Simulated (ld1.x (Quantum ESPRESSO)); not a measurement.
Debugging a pseudopotential input (protactinium, ld1.x (Quantum ESPRESSO) 7.5)

Command:

```bash
ld1.x < Pa.in > Pa.out
```

Input:

```
&input
   title='Pa', zed=91., rel=3, dft='PZ', iswitch=3,
   config='[Rn] 5f2 6d1 7s1.75 7p0',
   nld=4, rlderiv=3.35, eminld=-5.0, emaxld=5.0, deld=0.02
 /
 &inputp
   pseudotype=2, tm=.false., lloc=0,
   nlcc=.false.,
   file_pseudopw='Pa.UPF', file_wfcaegen='ae.wfc', file_wfcncgen='nc.wfc', file_beta='beta', file_chi='chi'
 /
4
6P  2  1   6.00   0.00  3.10  3.10  0.0
6D  3  2   1.00   0.00  2.75  2.75  0.0
5F  4  3   2.00   0.00  1.45  1.45  0.0
6S  1  0   2.00   0.00  2.65  2.65  0.0
 &test
   configts(1)='5f2 6s2 6p6 6d1 7s1.75 7p0'
 /
```

Output:

```
Program LD1 v.7.5

 %%%%%%%%%%%%%%%%%%%%%%%%%%%%%%%%%%%%%%%%%%%%%%%%%%%%%%%%%%%%%%%%%%%%%%%%%%%%%%
     Error in routine ld1_readin (1):
     wrong rel
 %%%%%%%%%%%%%%%%%%%%%%%%%%%%%%%%%%%%%%%%%%%%%%%%%%%%%%%%%%%%%%%%%%%%%%%%%%%%%%

     stopping ...
```

Problem. This input was made by a single change from one that runs to its end. What was changed?

Solution. The change: rel changed from 1 to 3. The program refuses the input: "ld1_readin: wrong rel".
